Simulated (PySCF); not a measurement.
Trends in electronic spectra. Computed, not measured: PySCF 2.14.0, density-fitted response routines, TDDFT wB97X-D/def2-SVPD, vertical, gas phase, core orbitals frozen in the response. Geometries: PBE0-D3(BJ)/def2-SVP; one conformer of each isolated species. Triplets are in the Tamm–Dancoff approximation. Relativistic effects are left out although some hold elements past zinc.

Problem. Rank by computed lowest singlet excitation energy, lowest first.
A. `CO[SiH2]n1cccc1`
B. `[BH3-][O+]1CCCC1`
C. `C[C@]1(C#N)CC[SiH2]O1`
D. `N#C[C@@H]1C[SiH2]CCO1`
E. `C=CCCN[SiH2][GeH3]`
F. `[H][Cu]<-[C-]#[N+]C`
G. `C=C1[Se]C=C[Se]1`
H. `[SiH3][GeH2][N]1CCCC1`

Solution. G (3.53 eV), F (4.03 eV), H (5.47 eV), E (5.85 eV), A (6.13 eV), D (7.21 eV), C (7.39 eV), B (7.53 eV).

| SMILES | S1 (eV) | f (S1) | α (au) | gap (eV) | T1 (eV) | S1 mainly |
| --- | --- | --- | --- | --- | --- | --- |
| C=C1[Se]C=C[Se]1 | 3.53 | 0.000 | 98.7 | 8.12 | 3.28 | H→L (94%) |
| [H][Cu]<-[C-]#[N+]C | 4.03 | 0.059 | 63.3 | 8.46 | 3.75 | H→L/L+1 (≥89%) |
| [SiH3][GeH2][N]1CCCC1 | 5.47 | 0.004 | 114.6 | 9.78 | 5.22 | H→L (78%) |
| C=CCCN[SiH2][GeH3] | 5.85 | 0.005 | 121.5 | 10.21 | 4.47 | H→L (72%) |
| CO[SiH2]n1cccc1 | 6.13 | 0.069 | 92.1 | 10.08 | – | H→L (79%) |
| N#C[C@@H]1C[SiH2]CCO1 | 7.21 | 0.003 | 90.2 | 11.83 | – | H→L (45%) |
| C[C@]1(C#N)CC[SiH2]O1 | 7.39 | 0.003 | 87.1 | 12.15 | – | H→L (89%) |
| [BH3-][O+]1CCCC1 | 7.53 | 0.070 | 68.8 | 11.36 | 7.39 | H→L (64%) |

H and L stand for HOMO and LUMO; a dash means that no computed state gives the value. A slash joins orbitals within 0.01 eV of each other, whose weights are summed (≥ marks a lower bound).

- `C=C1[Se]C=C[Se]1`: Löwdin shares by element: HOMO selenium 46%, carbon 29% or more (atoms not listed hold the other 24%); LUMO selenium 69%, carbon 18% or more.
- `[H][Cu]<-[C-]#[N+]C`: for S1 the Löwdin share of copper is 57% in HOMO and 33% in LUMO.
- `[SiH3][GeH2][N]1CCCC1`: Löwdin shares by element: HOMO nitrogen 56%, carbon 14% or more, germanium 8% (atoms not listed hold the other 22%); LUMO germanium 27%, silicon 18%, hydrogen 15% or more (atoms not listed hold the other 40%).
- `C=CCCN[SiH2][GeH3]`: Löwdin shares by element: HOMO nitrogen 44%, carbon 16% or more, silicon 11% (atoms not listed hold the other 29%); LUMO carbon 19% or more, silicon 19%, germanium 15% (atoms not listed hold the other 47%).
- `CO[SiH2]n1cccc1`: Löwdin shares by element: HOMO carbon 84% or more (atoms not listed hold the other 16%); LUMO silicon 26%, carbon 18% or more, oxygen 8% (atoms not listed hold the other 49%).
- `N#C[C@@H]1C[SiH2]CCO1`: Löwdin shares by element: HOMO oxygen 48%, carbon 26% or more (atoms not listed hold the other 26%); LUMO silicon 20%, carbon 20% or more, nitrogen 8% (atoms not listed hold the other 52%).
- `C[C@]1(C#N)CC[SiH2]O1`: Löwdin shares by element: HOMO oxygen 45%, hydrogen 17% or more, silicon 14% (atoms not listed hold the other 23%); LUMO silicon 32%, hydrogen 20% or more, oxygen 12% (atoms not listed hold the other 36%).
- `[BH3-][O+]1CCCC1`: Löwdin shares by element: HOMO hydrogen 36% or more, boron 35%, oxygen 17%; LUMO carbon 27% or more, boron 9%, hydrogen 8% or more (atoms not listed hold the other 56%).

Run times: 8 timed runs behind this (TDDFT wB97X-D/def2-SVPD; inputs of 8 to 20 atoms) took 14 s to 14 min of wall time each (median 95 s), on one thread of AMD EPYC 9R14 or Intel Xeon at 2.5 GHz (where recorded). Some hosts were shared with other jobs.
